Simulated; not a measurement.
Fractional charge and spin in the 6s shell of berkelium: the spin-up occupation runs from 0 to 1 and the spin-down occupation from 0 to 1; the fullest corner is Bk2+, [Xe] 4f14 5d10 5f(up 4.5, down 4.5) 6p6 6s(up 1, down 1). All-electron calculation, scalar-relativistic Kohn-Sham, PBE, spin-polarised, spherical densities, finite nucleus; Fermi nuclear charge, rms radius of each element as measured or else 0.836 A^(1/3) + 0.57 fm. Program: a radial shooting solver on a logarithmic mesh with Libxc functionals. Energy (eV) above the fullest corner. The planes named below are the two flat planes that join the four corners, with an edge along up + down = one added electron.

down \ up,0,0.25,0.5,0.75,1
0,164.198,140.536,117.765,95.876,74.856
0.25,140.536,117.817,95.978,75.009,54.896
0.5,117.765,95.978,75.059,54.996,35.776
0.75,95.876,75.009,54.996,35.826,17.483
1,74.856,54.896,35.776,17.483,0.000

Corners above the fullest one (they belong to Bk3+ and the next ion): (up 1, down 0) 74.856 eV, (up 0, down 1) 74.856 eV, (up 0, down 0) 164.20 eV. With half an added electron in each spin the energy lies 0.203 eV from the planes, and with half an added electron in spin up alone -1.762 eV. The planes are only a guide here: the flat-plane condition holds for ground states with one frontier orbital, while this shell lies below other occupied shells, so the corners above the fullest one are inner-hole states and not the ground states of those ions.

Run times: 15 timed runs behind this took 0.32 to 0.5 s of wall time each (median 0.34 s), on one thread (processor not recorded).
